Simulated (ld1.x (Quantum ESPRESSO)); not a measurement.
## Building the ultrasoft potential for aluminium (Al) (LDA (PZ), scalar-relativistic).

Al, ultrasoft, made with ld1.x (Quantum ESPRESSO) 7.5 (LDA (PZ), scalar-relativistic). Core [Ne], reference 3s2 3p1. Waves: 3s (bound): rcut 1.25, rcutus 1.75 bohr; 3s channel at 1.3 Ry: rcut 1.25, rcutus 1.75 bohr; 3p (bound): rcut 1.75, rcutus 2.20 bohr; 3p channel at 0.55 Ry: rcut 1.75, rcutus 2.20 bohr; 3d channel at 0.05 Ry: rcut 1.75, rcutus 2.00 bohr; 3d channel at 0.45 Ry: rcut 1.75, rcutus 2.00 bohr. Local part: all-electron potential smoothed inside 1.40 bohr (lloc = -1). Core correction: Bessel-smoothed model core, default radius (core density twice the valence density). Augmentation charge: PSQ, radius 0.95 bohr.

All-electron outer shells of the reference configuration (LDA (PZ), scalar-relativistic, ld1.x):

```json
{"shell": "2s", "level (eV)": "-107.50", "outermost node (bohr)": "0.17", "outermost maximum (bohr)": "0.50"}
{"shell": "2p", "level (eV)": "-69.71", "outermost node (bohr)": "–", "outermost maximum (bohr)": "0.43"}
{"shell": "3s", "level (eV)": "-7.84", "outermost node (bohr)": "0.80", "outermost maximum (bohr)": "2.06"}
{"shell": "3p", "level (eV)": "-2.79", "outermost node (bohr)": "0.82", "outermost maximum (bohr)": "2.64"}
```

Q: Does the generator finish with these settings?

A: No. ld1.x (Quantum ESPRESSO) 7.5 stopped with "chargeps: negative rho": the spherical valence density built from the smooth waves and the augmentation charge turned negative at some radius.

Cost: the calculation behind this lasted 0.1 s of wall time on one thread (processor not recorded).
